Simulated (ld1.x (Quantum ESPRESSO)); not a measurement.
The numbers below are computed, except where a source is named.
# Hardness and transferability of assorted potentials

Generated with ld1.x 7.5 (TM, RRKJ, ultrasoft, PAW), atompaw 4.2 or ONCVPSP 4.0.1. The cutoff is in Ry: for ld1.x and atompaw files where the sum of valence levels is converged to 10 mRy in a Bessel basis, for ONCV files where the hardest occupied wave has 1 mHa per electron of residual kinetic energy. The error is the largest all-electron minus pseudo excitation energy over each file’s own four to seven test configurations (ionisations up to +4, promotions, holes and added fractions of an electron), all of which were solved. The labels leave out finer settings (local radius, basis sizes, second energies), which also bear on the numbers. Spin-polarised tests are not counted. The rows are a selection from randomly drawn settings: files with unsolved tests, undetermined cutoffs or missed reference levels are left out.

A true bound ghost makes a file unfit for plane-wave use even where its test errors are small: the radial tests pick states by their node count and pass the ghost by.

| element | potential | cutoff (Ry) | largest error (meV) | bound ghosts |
| --- | --- | --- | --- | --- |
| Co | RRKJ, LDA (PZ), scalar-relativistic, rc 2.45/2.90/1.00 (spd), local smoothed, core correction yes, reference 3d7 4s2 4p0 | 160 | -167 | none |
| Rh | RRKJ, revPBE, scalar-relativistic, rc 1.15/1.14/1.30 (spd), local s, core correction yes, reference 4s2 4p6 4d6 5s0 5p0 | 120 | +356 | none |
| Sb | TM, PBEsol, scalar-relativistic, rc 1.60/2.20 (sp), local s, core correction yes, reference 5s1 5p4 | 30 | -363 | none |
| Cs | TM, PBE, scalar-relativistic, rc 4.10/4.15/4.20 (spd), local s, core correction no, reference 5d0 6s1 6p0 | 6 | +134 | p |
| Re | TM semilocal, LDA (PZ), scalar-relativistic, rc 2.40/2.80/1.90 (spd), local p, core correction no, reference 5d5 6s1.5 6p0 | 35 | -40 | none |
| Lr | TM semilocal, PBEsol, scalar-relativistic, rc 3.08/3.20/2.35 (spd), local s, core correction yes, reference 6d1 7s1.5 7p0.5 | 12 | -75 | none |

Q: Fill in the row for Tc: TM, BLYP, scalar-relativistic, rc 2.00/3.35/2.15 (spd), local smoothed, core correction no, reference 4d5 5s1 5p1.

A: cutoff 40 Ry, largest error -82 meV, bound ghosts: none.

Q: Fill in the row for Al: TM semilocal, PBE, scalar-relativistic, rc 1.30/2.10 (sp), local s, core correction yes, reference 3s1 3p0.

A: cutoff 40 Ry, largest error +37 meV, bound ghosts: none.

Q: Fill in the row for Al: PAW, PBE, scalar-relativistic, rc 1.65/2.70/2.75 (spd), local smoothed, core correction yes, reference 3s1 3p2.

A: cutoff 8 Ry, largest error -11 meV, bound ghosts: none.

Run times: 9 timed runs behind this needed 0.71 to 2.7 s of wall time each (median 1.6 s), on one thread (processor not recorded).
